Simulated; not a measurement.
A set of 12 reactions (substitution), with CCSD(T)/CBS values in kJ/mol:

| reaction | ΔE |
| --- | --- |
| `CNNC` + `C[O][Sn]([OH])([O]C)[O]C` → `C[O][Sn]([O]C)([O]C)[O]C` + `CNN` | 35.2 |
| `COC[SiH2]P` + `[SiH3]S` → `COCS[SiH3]` + `[SiH3]P` | 18.6 |
| `C#C[SiH](Cl)OC` + `CC(O)O` → `C#COC(C)O` + `CO[SiH2]Cl` | 139.0 |
| `CCC(C)C(=O)O` + `BNC` → `BN(C)CC` + `CCC(=O)O` | 23.0 |
| `CC(C)(C)[O][Ga]([Cl])[Cl]` + `[OH][AlH2]` → `CC(C)(C)[O][AlH2]` + `[OH][Ga]([Cl])[Cl]` | 7.1 |
| `O=CC(O)S` + `[SH][GaH2]` → `O=C[S][GaH2]` + `OCS` | 20.0 |
| `CC[SiH2]O` + `[OH][Ga]([SH])[SH]` → `C[O][Ga]([SH])[SH]` + `C[SiH2]O` | 46.5 |
| `CC[Se]B(O)O` + `[SiH3][CH]1[NH][AlH]1` → `C[N]1[AlH][CH]1[SiH3]` + `C[Se]B(O)O` | 25.2 |
| `CC[Si](N)(O)F` + `NB(O)O` → `COB(N)O` + `C[Si](N)(O)F` | 40.7 |
| `CCCCCl` + H₂S → `CCCCS` + HCl | -7.7 |
| `CNNC` + `O[Si](F)(Cl)Cl` → `CO[Si](F)(Cl)Cl` + `CNN` | 26.3 |
| `CC[Si](N)(O)F` + NH₃ → `CCN` + `N[SiH](O)F` | 76.3 |

Computed with an electronic-structure code on PBE0-D4/def2-TZVP structures; ΔE is electronic, products minus reactants. CCSD(T)/CBS is the MP2 limit (def2-TZVPP, def2-QZVPP) plus CCSD(T) − MP2 in def2-TZVPP, frozen cores. This one scheme is used for every species. Functionals use def2-TZVPP. B3LYP here is the variant with VWN-RPA as its local correlation; programs differ in this. def2 core potentials past Kr. For Ga, Se, Sn outer-core shells are correlated without core-valence functions, which leaves a few kJ/mol of doubt a bond. Scalar relativity is left out up to krypton. Each species was taken in one conformer, which may not be the lowest.

Question: Give the mean, mean absolute and largest difference (level minus CCSD(T)/CBS, kJ/mol) for: PBE-D4, ωB97X-V, ωB97M-V, r2SCAN, PBE0, B3LYP, HF/def2-TZVPP, MP2/def2-TZVPP, SCS-MP2/def2-TZVPP, CCSD(T)/def2-TZVPP, MP2/def2-QZVPP, SCS-MP2/def2-QZVPP, MP2/CBS(def2), CCSD/CBS(def2). (Best estimate.)

Answer: the program gave:
```tsv
level	mean	mean absolute	largest
PBE-D4	-4.5	4.9	-22.1
ωB97X-V	-3.2	4.2	-16.4
ωB97M-V	-1.3	2.5	-10.5
r2SCAN	-3.2	3.9	-15.0
PBE0	-3.6	4.2	-19.5
B3LYP	-6.2	7.3	-19.4
HF/def2-TZVPP	-5.7	8.7	-16.5
MP2/def2-TZVPP	1.0	1.9	3.1
SCS-MP2/def2-TZVPP	-1.5	1.7	-5.1
CCSD(T)/def2-TZVPP	-0.9	1.6	4.0
MP2/def2-QZVPP	1.4	2.3	3.8
SCS-MP2/def2-QZVPP	-1.0	1.3	-4.1
MP2/CBS(def2)	2.0	3.0	5.4
CCSD/CBS(def2)	0.0	1.0	3.1
```

The largest T1 diagnostic in the set is 0.016, for `O=C[S][GaH2]` (customary mark 0.02).

CCSD(T)/CBS is a level of theory with its own doubt, and the functionals carry their triple-zeta basis error, so these figures describe this set and don't rank the functionals.

Wall times of runs on species here (2 to 21 atoms): PBE0-D4/def2-TZVPP single point (45 runs), 0.2 to 18 s each on 2 to 4 threads, plus one NVIDIA H100 GPU for 8 of the runs; B97M-V/def2-TZVPP single point (39 runs), 0.55 to 23 s each on 2 to 4 threads, plus one NVIDIA H100 GPU for 6 of the runs; MP2/def2-QZVPP single point (37 runs), 4.4 to 73 s each on 2 to 4 threads, plus one NVIDIA H100 GPU for 10 of the runs; PBE0-D4/def2-TZVP vibrational analysis (34 runs), 1.5 s to 17 min each on 2 to 4 threads. They ran on various AMD EPYC, Arm Neoverse and Intel Xeon processors (where recorded). Some hosts and some GPUs were shared, and the program was a development build.
